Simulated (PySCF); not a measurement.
Isomers of C9H10O.

All values: CAM-B3LYP/def2-SVPD (PySCF) at PBE0-D3(BJ)/def2-SVP geometries, gas phase, one conformer each. Core orbitals are frozen in the response; Δα² is half the sum of the squared differences of the principal polarisabilities.

(1) Rank by vertical ionisation energy (ΔSCF), highest first.
A. `[CH2:1]=[CH:2][c:3]1[cH:4][cH:5][cH:6][cH:7][c:8]1[O:9][CH3:10]` with C1–C2–C3–C4 16°, C7–C8–O9–C10 2°
B. `[CH3:1][O:2][c:3]1[cH:4][cH:5][cH:6][c:7]2[c:8]1[CH2:9][CH2:10]2` with C1–O2–C3–C4 0°
C. `[CH3:1][O:2]/[CH:3]=[CH:4]/[c:5]1[cH:6][cH:7][cH:8][cH:9][cH:10]1` with C1–O2–C3–C4 0°, C3–C4–C5–C6 3°
D. `[CH3:1][C:2]#[C:3][C:4]1=[CH:5][C:6]([O:7][CH3:8])=[CH:9][CH2:10]1` with C5–C6–O7–C8 180°

(2) Rank by HOMO energy, lowest first.
A. `[CH3:1][C:2]#[C:3][C:4]1=[CH:5][C:6]([O:7][CH3:8])=[CH:9][CH2:10]1` with C5–C6–O7–C8 180°
B. `[CH3:1][O:2]/[CH:3]=[CH:4]/[c:5]1[cH:6][cH:7][cH:8][cH:9][cH:10]1` with C1–O2–C3–C4 0°, C3–C4–C5–C6 3°
C. `[CH3:1][O:2][c:3]1[cH:4][cH:5][cH:6][c:7]2[c:8]1[CH2:9][CH2:10]2` with C1–O2–C3–C4 0°
D. `[CH3:1][CH2:2][C:3](=[O:4])[c:5]1[cH:6][cH:7][cH:8][cH:9][cH:10]1` with C1–C2–C3–O4 -1°, C2–C3–C5–C6 1°
E. `[CH2:1]=[CH:2][c:3]1[cH:4][cH:5][cH:6][cH:7][c:8]1[O:9][CH3:10]` with C1–C2–C3–C4 16°, C7–C8–O9–C10 2°

(3) Rank by dipole moment, lowest first.
A. `[CH3:1][C:2]#[C:3][C:4]1=[CH:5][C:6]([O:7][CH3:8])=[CH:9][CH2:10]1` with C5–C6–O7–C8 180°
B. `[CH2:1]=[CH:2][CH2:3][O:4][c:5]1[cH:6][cH:7][cH:8][cH:9][cH:10]1` with C1–C2–C3–O4 128°, C2–C3–O4–C5 79°, C3–O4–C5–C6 2°
C. `[CH2:1]=[CH:2][c:3]1[cH:4][cH:5][cH:6][cH:7][c:8]1[O:9][CH3:10]` with C1–C2–C3–C4 16°, C7–C8–O9–C10 2° (2-vinylanisole)
D. `[CH3:1][CH2:2][C:3](=[O:4])[c:5]1[cH:6][cH:7][cH:8][cH:9][cH:10]1` with C1–C2–C3–O4 -1°, C2–C3–C5–C6 1° (propiophenone)

Answers

(1) B (8.13 eV), A (7.92 eV), C (7.73 eV), D (7.51 eV).

(2) D (-8.77 eV), C (-7.53 eV), E (-7.35 eV), B (-7.14 eV), A (-6.96 eV).

(3) A (0.98 D), B (1.28 D), C (1.63 D), D (3.04 D).

All values together:

| SMILES | μ (D) | HOMO (eV) | LUMO (eV) | α (Å³) | Δα (Å³) | ΔSCF removal energy (eV) |
| --- | --- | --- | --- | --- | --- | --- |
| C=CCOc1ccccc1 | 1.28 | -7.64 | 0.75 | 16.46 | 9.98 | 8.24 |
| COc1cccc2c1CC2 | 0.88 | -7.53 | 1.11 | 15.95 | 8.68 | 8.13 |
| CO/C=C/c1ccccc1 | 1.22 | -7.14 | 0.27 | 17.32 | 13.64 | 7.73 |
| C=Cc1ccccc1OC | 1.63 | -7.35 | 0.01 | 17.09 | 11.07 | 7.92 |
| CC#CC1=CC(OC)=CC1 | 0.98 | -6.96 | 0.13 | 17.58 | 15.02 | 7.51 |
| CCC(=O)c1ccccc1 | 3.04 | -8.77 | -0.60 | 15.92 | 9.89 | – |

Conformers: `[CH2:1]=[CH:2][CH2:3][O:4][c:5]1[cH:6][cH:7][cH:8][cH:9][cH:10]1` with C1–C2–C3–O4 128°, C2–C3–O4–C5 79°, C3–O4–C5–C6 2°; `[CH3:1][O:2][c:3]1[cH:4][cH:5][cH:6][c:7]2[c:8]1[CH2:9][CH2:10]2` with C1–O2–C3–C4 0°; `[CH3:1][O:2]/[CH:3]=[CH:4]/[c:5]1[cH:6][cH:7][cH:8][cH:9][cH:10]1` with C1–O2–C3–C4 0°, C3–C4–C5–C6 3°; `[CH2:1]=[CH:2][c:3]1[cH:4][cH:5][cH:6][cH:7][c:8]1[O:9][CH3:10]` with C1–C2–C3–C4 16°, C7–C8–O9–C10 2°; `[CH3:1][C:2]#[C:3][C:4]1=[CH:5][C:6]([O:7][CH3:8])=[CH:9][CH2:10]1` with C5–C6–O7–C8 180°; `[CH3:1][CH2:2][C:3](=[O:4])[c:5]1[cH:6][cH:7][cH:8][cH:9][cH:10]1` with C1–C2–C3–O4 -1°, C2–C3–C5–C6 1°.

A dash marks a removal energy that wasn't run or isn't settled.

Problem. By how much does the ΔSCF value exceed −ε(HOMO) over the species that have both?

Solution. By 0.56 to 0.61 eV, 0.59 eV on average, over 5 species.

Cost: 6 timed runs behind this (TDDFT CAM-B3LYP/def2-SVPD; inputs of 20 atoms) took 5.4 to 11 min of wall time each (median 5.8 min), on one thread of Arm Neoverse N1 or Intel Xeon Platinum 8559C (where recorded). Some hosts were shared with other jobs.
